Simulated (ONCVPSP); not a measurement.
## La: ONCV pseudisation with PW91, scalar-relativistic reference atom.

La (Z = 57), optimised norm-conserving Vanderbilt (ONCV), made with ONCVPSP 4.0.1 (PW91, scalar-relativistic). Core [Kr], reference 4d10 5s2 5p6 5d1 6s2. Waves: 5s+6s: rc 2.65 bohr, ncon 4, nbas 8, qcut 5.4 1/bohr, 2 projectors; 5p: rc 1.95 bohr, ncon 3, nbas 7, qcut 4.5 1/bohr, 3 projectors, debl 3.9 Ha; 4d+5d: rc 1.25 bohr, ncon 4, nbas 9, qcut 10.7 1/bohr, 2 projectors; f scattering state at 0.2 Ha: rc 2.15 bohr, ncon 4, nbas 7, qcut 5.9 1/bohr, 1 projector. Local part: polynomial inside 1.10 bohr (lpopt 5, dvloc0 1 Ha). Core correction: Teter function, fcfact 4.25, rcfact 1.7.

In the f channel the program set the typed energies aside and used -0.162 Ha.

All-electron outer shells of the reference configuration (PW91, scalar-relativistic, ld1.x):

```json
{"shell": "4d", "level (eV)": "-103.90", "outermost node (bohr)": "0.32", "outermost maximum (bohr)": "0.68"}
{"shell": "5s", "level (eV)": "-38.98", "outermost node (bohr)": "0.77", "outermost maximum (bohr)": "1.41"}
{"shell": "5p", "level (eV)": "-22.43", "outermost node (bohr)": "0.83", "outermost maximum (bohr)": "1.58"}
{"shell": "6s", "level (eV)": "-3.72", "outermost node (bohr)": "1.86", "outermost maximum (bohr)": "3.79"}
{"shell": "5d", "level (eV)": "-3.13", "outermost node (bohr)": "0.95", "outermost maximum (bohr)": "2.21"}
```

Results:

```
Cutoffs needed             : 52 Ha and 69 Ha (the cutoffs (Ha) at which the residual kinetic energy of the hardest occupied pseudo-wave falls to 1 and 0.1 mHa per electron)
Ghost test                 : ghosts flagged at negative energy: s at -147.5 eV; GHOST(+) flagged for p at 215.8 eV, p at 219.1 eV; a true bound ghost makes a file unfit for plane-wave use
Configuration tests        : 1 of 4 tests not solved or not reliable
rms error of d²Exc/dni dnj : 3.90 mHa without and 1.36 mHa with the model core
```

Generation and tests took about 4.3 s on one core of a shared server CPU.
